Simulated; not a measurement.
Problem. Species: Fr4+. Configuration: [Hg] 6p3 (the NIST ground configuration). Calculated with a radial shooting solver on a logarithmic mesh with Libxc functionals: scalar-relativistic Kohn-Sham, LDA (Slater exchange, Perdew-Wang correlation), spin-polarised, spherical densities, point nucleus; open shells are filled with parallel spins first (spin-orbit coupling, left out, can overturn this in heavy ions). Some entries of the table are withheld. Estimate them.

orbital,occ.,eigenvalue (eV),<r^2> (bohr^2)
1s up,1,-101384.6,0.0003054
1s down,1,-101384.5,0.0003054
2s up,1,-18581.87,0.004599
2s down,1,-18581.81,0.004599
2p up,3,-15712.91,0.004007
2p down,3,-15712.83,0.004007
3s up,1,-4614.128,0.02950
3s down,1,-4614.061,0.02950
3p up,3,-3806.047,0.03105
3p down,3,-3805.973,0.03105
3d up,5,-3044.954,0.02576
3d down,5,-3044.885,0.02576
4s up,1,-1146.512,0.1384
4s down,1,-1146.407,0.1384
4p up,3,-882.0768,0.1600
4p down,3,-881.9635,0.1600
4d up,5,-596.0972,0.1766
4d down,5,-595.9737,0.1766
4f up,7,-285.4310,0.1863
4f down,7,-285.2999,0.1862
5s up,1,-262.6310,0.6269
5s down,1,-262.3532,0.6265
5p up,3,-184.1719,0.8053
5p down,3,-183.8531,0.8031
5d up,5,-98.0916,1.207
5d down,5,-97.5101,1.192
6s up,1,-67.2386,3.144
6s down,1,-65.1719,3.111
6p up,3,-48.6218,4.463
6p down,0,-46.3042,4.501
5f up,0,-28.0882,4.180
7s up,0,-26.9497,(1)
5f down,0,-26.3070,4.190
7s down,0,-25.9551,(2)

Solution. 
(1) 7s up <r^2> (bohr^2): 12.50
(2) 7s down <r^2> (bohr^2): 13.12

Run time: the run behind this took 0.32 s (wall time) on one thread of Arm Neoverse V2. The host was shared with other jobs, which can slow a run.
